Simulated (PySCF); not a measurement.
A series of related molecules.

All values: CAM-B3LYP/def2-SVPD (PySCF) at PBE0-D3(BJ)/def2-SVP geometries, gas phase, one conformer each. Core orbitals are frozen in the response; Δα² is half the sum of the squared differences of the principal polarisabilities.

Task: Rank by HOMO energy, lowest first.
A. `[SiH3]N[C@@H]1CBCCC1`
B. `[SiH3]C[C@H]1CBCCC1`
C. `ClB(Cl)[C@@H]1CBCCC1`
D. `B1CCC[C@@H](OC)C1`
E. `CS[C@@H]1CBCCC1`

Result: C (-9.55 eV), B (-9.27 eV), D (-8.67 eV), A (-8.03 eV), E (-7.55 eV).

Task: Rank by vertical ionisation energy (ΔSCF), lowest first.
A. `[SiH3]C[C@H]1CBCCC1`
B. `[SiH3]N[C@H]1CCCBC1`
C. `CS[C@@H]1CBCCC1`
D. `ClC[C@H]1CBCCC1`
E. `C=C[C@H]1CBCCC1`

Result: C (8.32 eV), B (8.62 eV), E (9.41 eV), A (9.89 eV), D (10.20 eV).

Task: Rank by dipole moment, lowest first.
A. `[SiH3:1][NH:2][C@@H:3]1[CH2:4][BH:5][CH2:6][CH2:7][CH2:8]1` with Si1–N2–C3–C4 -148°, N2–C3–C4–B5 -167°, C3–C4–B5–C6 21°, C4–B5–C6–C7 -20°, B5–C6–C7–C8 38°
B. `[CH2:1]=[CH:2][C@H:3]1[CH2:4][BH:5][CH2:6][CH2:7][CH2:8]1` with C1–C2–C3–C4 -123°, C2–C3–C4–B5 167°, C3–C4–B5–C6 -19°, C4–B5–C6–C7 19°, B5–C6–C7–C8 -39°
C. `[CH3:1][O:2][C@H:3]1[CH2:4][BH:5][CH2:6][CH2:7][CH2:8]1` with C1–O2–C3–C4 69°, O2–C3–C4–B5 158°, C3–C4–B5–C6 -18°, C4–B5–C6–C7 18°, B5–C6–C7–C8 -38°
D. `[Cl:1][CH2:2][C@H:3]1[CH2:4][BH:5][CH2:6][CH2:7][CH2:8]1` with Cl1–C2–C3–C4 61°, C2–C3–C4–B5 163°, C3–C4–B5–C6 -19°, C4–B5–C6–C7 18°, B5–C6–C7–C8 -38°
E. `[Cl:1][B:2]([Cl:3])[C@@H:4]1[CH2:5][BH:6][CH2:7][CH2:8][CH2:9]1` with Cl1–B2–C4–C5 21°, B2–C4–C5–B6 -73°, C4–C5–B6–C7 -31°, C5–B6–C7–C8 25°, B6–C7–C8–C9 -35°

Result: B (0.35 D), C (0.89 D), A (1.23 D), E (1.64 D), D (2.42 D).

All values together:

```json
{"SMILES": "[SiH3]N[C@@H]1CBCCC1", "formula": "C5H14BNSi", "μ (D)": "1.23", "HOMO (eV)": "-8.03", "LUMO (eV)": "0.27", "α (Å³)": "15.70", "Δα (Å³)": "4.57", "electrons": "70", "α per electron (Å³)": "0.224", "ΔSCF removal energy (eV)": "8.62"}
{"SMILES": "C=C[C@H]1CBCCC1", "formula": "C7H13B", "μ (D)": "0.35", "HOMO (eV)": "-8.63", "LUMO (eV)": "0.33", "α (Å³)": "13.99", "Δα (Å³)": "4.53", "electrons": "60", "α per electron (Å³)": "0.233", "ΔSCF removal energy (eV)": "9.41"}
{"SMILES": "CS[C@@H]1CBCCC1", "formula": "C6H13BS", "μ (D)": "1.77", "HOMO (eV)": "-7.55", "LUMO (eV)": "0.23", "α (Å³)": "15.36", "Δα (Å³)": "4.07", "electrons": "70", "α per electron (Å³)": "0.219", "ΔSCF removal energy (eV)": "8.32"}
{"SMILES": "ClC[C@H]1CBCCC1", "formula": "C6H12BCl", "μ (D)": "2.42", "HOMO (eV)": "-9.49", "LUMO (eV)": "0.25", "α (Å³)": "14.26", "Δα (Å³)": "4.35", "electrons": "70", "α per electron (Å³)": "0.204", "ΔSCF removal energy (eV)": "10.20"}
{"SMILES": "ClB(Cl)[C@@H]1CBCCC1", "formula": "C5H10B2Cl2", "μ (D)": "1.64", "HOMO (eV)": "-9.55", "LUMO (eV)": "-0.30", "α (Å³)": "15.87", "Δα (Å³)": "3.12", "electrons": "84", "α per electron (Å³)": "0.189", "ΔSCF removal energy (eV)": "10.22"}
{"SMILES": "[SiH3]C[C@H]1CBCCC1", "formula": "C6H15BSi", "μ (D)": "1.15", "HOMO (eV)": "-9.27", "LUMO (eV)": "0.32", "α (Å³)": "16.34", "Δα (Å³)": "4.82", "electrons": "70", "α per electron (Å³)": "0.233", "ΔSCF removal energy (eV)": "9.89"}
{"SMILES": "CO[C@H]1CBCCC1", "formula": "C6H13BO", "μ (D)": "0.89", "HOMO (eV)": "-8.67", "LUMO (eV)": "0.29", "α (Å³)": "13.00", "Δα (Å³)": "3.44", "electrons": "62", "α per electron (Å³)": "0.210", "ΔSCF removal energy (eV)": "9.41"}
```

Conformers: `[SiH3:1][NH:2][C@@H:3]1[CH2:4][BH:5][CH2:6][CH2:7][CH2:8]1` with Si1–N2–C3–C4 -148°, N2–C3–C4–B5 -167°, C3–C4–B5–C6 21°, C4–B5–C6–C7 -20°, B5–C6–C7–C8 38°; `[CH2:1]=[CH:2][C@H:3]1[CH2:4][BH:5][CH2:6][CH2:7][CH2:8]1` with C1–C2–C3–C4 -123°, C2–C3–C4–B5 167°, C3–C4–B5–C6 -19°, C4–B5–C6–C7 19°, B5–C6–C7–C8 -39°; `[CH3:1][S:2][C@@H:3]1[CH2:4][BH:5][CH2:6][CH2:7][CH2:8]1` with C1–S2–C3–C4 65°, S2–C3–C4–B5 -169°, C3–C4–B5–C6 20°, C4–B5–C6–C7 -20°, B5–C6–C7–C8 38°; `[Cl:1][CH2:2][C@H:3]1[CH2:4][BH:5][CH2:6][CH2:7][CH2:8]1` with Cl1–C2–C3–C4 61°, C2–C3–C4–B5 163°, C3–C4–B5–C6 -19°, C4–B5–C6–C7 18°, B5–C6–C7–C8 -38°; `[Cl:1][B:2]([Cl:3])[C@@H:4]1[CH2:5][BH:6][CH2:7][CH2:8][CH2:9]1` with Cl1–B2–C4–C5 21°, B2–C4–C5–B6 -73°, C4–C5–B6–C7 -31°, C5–B6–C7–C8 25°, B6–C7–C8–C9 -35°; `[SiH3:1][CH2:2][C@H:3]1[CH2:4][BH:5][CH2:6][CH2:7][CH2:8]1` with Si1–C2–C3–C4 58°, C2–C3–C4–B5 163°, C3–C4–B5–C6 -19°, C4–B5–C6–C7 19°, B5–C6–C7–C8 -39°; `[CH3:1][O:2][C@H:3]1[CH2:4][BH:5][CH2:6][CH2:7][CH2:8]1` with C1–O2–C3–C4 69°, O2–C3–C4–B5 158°, C3–C4–B5–C6 -18°, C4–B5–C6–C7 18°, B5–C6–C7–C8 -38°.

Task: By how much does the ΔSCF value exceed −ε(HOMO) over the species that have both?

Result: By 0.59 to 0.78 eV, 0.70 eV on average, over 7 species.

Time and hardware: 7 timed runs behind this (TDDFT CAM-B3LYP/def2-SVPD; inputs of 19 to 23 atoms) needed 3 to 21 min of wall time each (median 7.3 min), on one thread of various Intel Xeon processors. The hosts were shared, so the times are rough.
